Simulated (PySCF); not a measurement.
**Correlation energy of Be (beryllium, neutral)**

[He] 2s2, closed-shell 1S. Calculation: PySCF 2.14, in aug-cc-pVQZ with one added diffuse shell each of s, p, d, f, g type (7s6p5d4f3g, 105 functions); the non-relativistic Hamiltonian (point nucleus). Frozen: 1s2; 2 electrons correlated.

With two correlated electrons CCSD is exact within the correlated space (frozen core and kept virtual orbitals).

| level | correlation energy (mhartree) |
| --- | --- |
| CCSD | -45.99 |

Diagnostics: T1 = 0.022, D1 = 0.0307, largest double amplitude 0.103.

Cost of the coupled-cluster step: roughly 4 core-seconds, for 2 correlated electrons.
